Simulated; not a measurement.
Q: Name a neutral molecule of C, Ga, O and H with size of the dipole moment (ωB97M-V/def2-TZVPP) between 2.45 and 2.75 D and HOMO energy (B3LYP/def2-TZVPP) between -6.60 and -6.30 eV (PBE0-D4/def2-TZVP geometry).

A: `C[C](=O)[GaH2]` (2.73 D, -6.42 eV); `C[C](C)([GaH2])CO` (2.67 D, -6.47 eV). Other molecules can fit too; these were computed, each in one conformer that needn't be the lowest.

B3LYP here is the variant with VWN-RPA as its local correlation; programs differ in this.

Wall-clock time of a run on species here: PBE0-D4/def2-TZVP vibrational analysis, 2.6 min. It ran on 2 threads of Arm Neoverse V2. Shared host; development build.
